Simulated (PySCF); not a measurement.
Species: Hf(C5H4Me)H3, C₆H₁₀Hf (singlet state).
SMILES: `[H][Hf+]1234([H])([H])<-[cH]5[cH]->1[cH]->2[c-]->3(C)[cH]->45`

The closed-shell ground state was solved at several levels (PySCF, density fitting, gas phase). Geometry: PBE0-D3(BJ)/def2-SVP; no solvent, vibrations or thermal averaging. Atoms past krypton carry effective core potentials; spin–orbit coupling is left out.

| level | basis functions | HOMO (eV) | LUMO (eV) | gap (eV) | dipole (D) |
| --- | --- | --- | --- | --- | --- |
| KT2/pcSseg-1 (def2-TZVP on Hf) | 192 | -6.32 | -2.39 | 3.93 | 2.12 |
| B3LYP/def2-SVPD | 235 | -7.25 | -1.70 | 5.55 | 2.14 |

**Question.** What might PBE0/pcSseg-1 (def2-TZVP on Hf) (192 basis functions) give for the same quantities?

**Answer.** HOMO -7.50 eV, LUMO -1.41 eV, gap 6.09 eV, dipole 2.04 D.

**Question.** Over all these levels, which gives the widest orbital gap and which the narrowest?

**Answer.** PBE0/pcSseg-1 (def2-TZVP on Hf) (global hybrid, 25 % exact exchange) has the widest, 6.09 eV, and KT2/pcSseg-1 (def2-TZVP on Hf) (GGA) the narrowest, 3.93 eV. The two share the basis. From the narrowest to the widest the HOMO moves by -1.18 eV and the LUMO by +0.98 eV.

**Question.** How far do the dipole and the HOMO energy spread over the levels?

**Answer.** The dipole runs from 2.04 to 2.14 D (mean 2.10 D) and the HOMO from -7.50 to -6.32 eV.

Wall-clock times with 17 atoms in the input: PBE0/pcSseg-1 Hf:def2-TZVP NMR shielding, 1.7 min; KT2/pcSseg-1 Hf:def2-TZVP NMR shielding, 1.9 min; TDDFT B3LYP/def2-SVPD, 2.2 min. They ran on one thread of Intel Xeon at 2.5 GHz. The times give a sense of scale, and aren't a controlled comparison. The hosts were shared with other jobs, which can slow a run.
